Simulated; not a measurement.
Numerical settings for the dubnium ion Db3+, [Rn] 5f14 6d2. All-electron calculation, Dirac Kohn-Sham, PBE, spin-unpolarised, spherical densities, point nucleus; open shells are shared between the two j in proportion to 2j + 1. Program: a radial shooting solver on a logarithmic mesh with Libxc functionals. The defaults (mesh step 0.008 in ln r, mesh end at 40 bohr or more with all orbitals vanishing there, Anderson mixing 0.5 over 9 steps, residual threshold near 1e-9 with the energy settled to 1e-9 hartree or 1e-11 of itself, here a cap of 74 iterations) give E = -39791.221 hartree and 6d5/2 at -26.628 eV in 15 iterations. Run on one thread of a shared host, so times are rough (Arm Neoverse N1): 0.31 s of CPU time, 0.31 s wall, 15 iterations on 2546 mesh points. Changes against that run (0 stands for a change within the tolerance of the run):

setting,iterations,converged,E (mhartree),e(6d5/2) (meV),CPU (s)
mesh step in ln r 0.02,15,yes,+0.00334,0,0.14
mesh step in ln r 0.08,2,no,diverged,-,0.08
mesh step in ln r 0.012,15,yes,0,0,0.22
mesh end (bohr) 400,15,yes,0,0,0.31
mesh end (bohr) 1,14,level above zero,+3.39e+05,+9.47e+05,0.19
residual threshold 0.1,10,yes,0,+1.07,0.25
residual threshold 0.001,10,yes,0,+1.07,0.25
mixing 0.05,21,yes,0,0,0.42
"linear mixing, mixing 0.2",74,no,0,0,1
"linear mixing, mixing 1",74,no,+4.93e+05,+1.73e+04,3.7
mixing history 20,20,yes,0,0,0.37
iteration cap 8,8,no,+0.00201,-5.86,0.17

Settled on a wrong energy, with an occupied level pushed above zero by the early mesh end: mesh end (bohr) 1 (+339 hartree). Apart from these: no run marked as converged misses the energy by more than 1 mhartree. A mesh that ends early acts as a hard wall.
